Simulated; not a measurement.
CBCl$_{2}$NO, SMILES `O=C=NB(Cl)Cl`, relaxed with RKS PBE0-D4/def2-TZVP from a PBE-D4/def2-SVP geometry. The force threshold is 0.005 eV/Å; the program also tests the step.

The species carries charge 0 and has multiplicity 1.

Start:

```xyz
6

O     0.473    2.637   -0.767
C     0.266    1.522   -0.448
N     0.049    0.377   -0.126
B    -0.170   -0.952    0.277
Cl    0.831   -1.677    1.534
Cl   -1.450   -1.906   -0.470
```

```
        step  energy (eV)  largest force (eV/Å)  largest move (Å)
           1  -30287.6368                 1.776             0.000
           2  -30287.6794                 0.156             0.031
           3  -30287.6808                 0.055             0.008
           4  -30287.6808                 0.052             0.003
           5  -30287.6809                 0.074             0.005
6 (rejected)  -30287.6799                 0.136             0.041
           7  -30287.6817                 0.060             0.020
           8  -30287.6841                 0.292             0.098
9 (rejected)  -30287.6692                 1.277             0.146
          10  -30287.6903                 0.208             0.073
          11  -30287.6942                 0.424             0.074
          12  -30287.6958                 0.380             0.026
          13  -30287.6988                 0.123             0.042
          14  -30287.6995                 0.016             0.023
          15  -30287.6996                 0.008             0.013
          16  -30287.6996                 0.016             0.007
          17  -30287.6996                 0.001             0.002
```

End:

```xyz
6

O     0.710    2.530   -0.507
C     0.282    1.459   -0.410
N    -0.222    0.369   -0.375
B    -0.243   -0.914    0.196
Cl    0.891   -1.366    1.449
Cl   -1.418   -2.078   -0.354
```

Run time 45 s (4 threads of an Arm Neoverse V2 on a shared host); peak host memory 0.53 GiB.
